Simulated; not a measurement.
The einsteinium ion Es91+, 8 electrons, occupied as [He] 2s2 2p4 (the NIST ground configuration). Method: Dirac Kohn-Sham, exchange-only PBE, spin-unpolarised, spherical densities, finite nucleus; open shells fill j = l - 1/2 first; Fermi nuclear charge, rms radius 5.85 fm (estimated from 0.836 A^(1/3) + 0.57 fm); computed with a radial shooting solver on a logarithmic mesh with Libxc functionals.

Radial electron density D(r) = 4 pi r^2 rho(r):

| r (bohr) | D(r) (e/bohr) |
|---|---|
| 0.0005603 | 15.81 |
| 0.0006734 | 20.10 |
| 0.0008095 | 25.38 |
| 0.000973 | 31.84 |
| 0.001179 | 40.02 |
| 0.001417 | 49.37 |
| 0.001703 | 60.30 |
| 0.002064 | 73.33 |
| 0.002481 | 87.18 |
| 0.002982 | 101.9 |
| 0.003585 | 116.7 |
| 0.004343 | 131.1 |
| 0.005221 | 142.4 |
| 0.006275 | 149.7 |
| 0.007543 | 151.5 |
| 0.00914 | 146.9 |
| 0.01099 | 137.0 |
| 0.01321 | 123.9 |
| 0.01587 | 111.7 |
| 0.01923 | 104.2 |
| 0.02312 | 104.8 |
| 0.02779 | 111.6 |
| 0.03367 | 118.9 |
| 0.04047 | 117.7 |
| 0.04865 | 103.0 |
| 0.05848 | 76.64 |
| 0.07085 | 45.47 |
| 0.08517 | 21.60 |
| 0.1024 | 7.730 |
| 0.1231 | 1.978 |
| 0.1491 | 0.3121 |
| 0.1792 | 0.03280 |

D(r) has 2 maxima, at r = 0.00731, 0.0365 bohr, and minima at 0.0208 bohr, inside which lie 2.41 electrons.

Cost: the run behind this took 0.04 s of wall time on one thread (processor not recorded).
